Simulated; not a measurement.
Al, 13 electrons, occupied as [Ne] 3s2 3p1 (the NIST ground configuration). All-electron calculation, Dirac Kohn-Sham, BLYP, spin-unpolarised, spherical densities, finite nucleus; open shells fill j = l - 1/2 first; Fermi nuclear charge, rms radius 3.061 fm. Program: a radial shooting solver on a logarithmic mesh with Libxc functionals.

Radial electron density D(r) = 4 pi r^2 rho(r):

| r (bohr) | D(r) (e/bohr) |
|---|---|
| 0.0044 | 0.3141 |
| 0.005001 | 0.3989 |
| 0.005684 | 0.5057 |
| 0.006461 | 0.6394 |
| 0.007343 | 0.8062 |
| 0.008345 | 1.013 |
| 0.009485 | 1.269 |
| 0.01078 | 1.583 |
| 0.01225 | 1.966 |
| 0.01393 | 2.429 |
| 0.01583 | 2.983 |
| 0.01799 | 3.639 |
| 0.02044 | 4.405 |
| 0.02324 | 5.286 |
| 0.02641 | 6.283 |
| 0.03002 | 7.384 |
| 0.03411 | 8.571 |
| 0.03877 | 9.808 |
| 0.04407 | 11.05 |
| 0.05008 | 12.22 |
| 0.05692 | 13.24 |
| 0.0647 | 14.03 |
| 0.07353 | 14.50 |
| 0.08357 | 14.58 |
| 0.09498 | 14.24 |
| 0.108 | 13.49 |
| 0.1227 | 12.43 |
| 0.1395 | 11.21 |
| 0.1585 | 10.02 |
| 0.1801 | 9.085 |
| 0.2047 | 8.600 |
| 0.2346 | 8.693 |
| 0.2666 | 9.333 |
| 0.303 | 10.34 |
| 0.3444 | 11.45 |
| 0.3914 | 12.34 |
| 0.4448 | 12.70 |
| 0.5056 | 12.35 |
| 0.5746 | 11.28 |
| 0.6531 | 9.622 |
| 0.7423 | 7.636 |
| 0.8436 | 5.634 |
| 0.9588 | 3.892 |
| 1.09 | 2.583 |
| 1.239 | 1.754 |
| 1.408 | 1.339 |
| 1.6 | 1.206 |
| 1.818 | 1.206 |
| 2.067 | 1.218 |
| 2.349 | 1.169 |
| 2.67 | 1.039 |
| 3.034 | 0.8485 |
| 3.449 | 0.6374 |
| 3.919 | 0.4413 |
| 4.455 | 0.2825 |
| 5.063 | 0.1676 |
| 5.754 | 0.09218 |
| 6.54 | 0.04689 |
| 7.433 | 0.02193 |
| 8.448 | 0.009329 |
| 9.602 | 0.003550 |
| 10.91 | 0.001182 |
| 12.4 | 0.0003368 |

D(r) has 3 maxima, at r = 0.0803, 0.448, 2.02 bohr, and minima at 0.215, 1.69 bohr, inside which lie 2.20, 10.43 electrons.

Time and hardware: the calculation behind this took 4.7 s of wall time on one thread (processor not recorded).
